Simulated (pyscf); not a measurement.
PySCF, gas phase, ωB97X-D3(BJ)/def2-SVP geometries.

Question: For the elementary gas-phase step H₂Si=AsH + AsH₃ → H₃Si–AsH–AsH₂ (singlet surface; As–H broken, As–As, H–Si formed), what barrier and reaction energy does ωB97M-D3(BJ)/def2-TZVP give, measured from the separated reactants?

Answer: ΔE‡ = 93.7 kJ/mol, ΔE = -160.7 kJ/mol. Zero-point energy shifts the barrier by -1.2 kJ/mol. It is an addition across a multiple bond or ene-type step, with an imaginary mode of 1232i cm⁻¹. From the product side, H₃Si–AsH• + AsH₂• lies, by one bond made or cut, 44.7 kJ/mol under this saddle at ωB97M-D3(BJ)/def2-TZVP. This is the saddle that the search found; another between the same sides may lie lower. Elements up to Kr have no core potential and no relativistic terms here.
